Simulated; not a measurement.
The input for SO2 with one S–O bond stretched to three times its length, run with 16 electrons of each spin and without a check for lower states:
Input:
```yaml
crystal:
  periodic: [false, false, false]
  atoms:
    - {symbol: S, position_ang: [0.01393578, -0.00400644, 0.37782868]}
    - {symbol: O, position_ang: [-0.03321683, 1.22242899, -0.36419754]}
    - {symbol: O, position_ang: [-0.01183578, -3.63523542, -1.93003682]}
basis:
  gaussian:
    orbitals: def2-SVP
hamiltonian:
  xc: pbe0
scf: {lower_state_search: off}
magnetization: {spin_polarized: true}
```

Problem. What is the computed number of basis functions (unnamed code with PBE0/def2-SVP)?

Solution. 46

Problem. Give the <S^2> at the level PBE0/def2-SVP.

Solution. 2.007. With equal numbers of spin-up and spin-down electrons, this is a broken-symmetry state, not a pure triplet.

Problem. What is the computed total energy (PBE0/def2-SVP)?

Solution. -547.8298 Eh
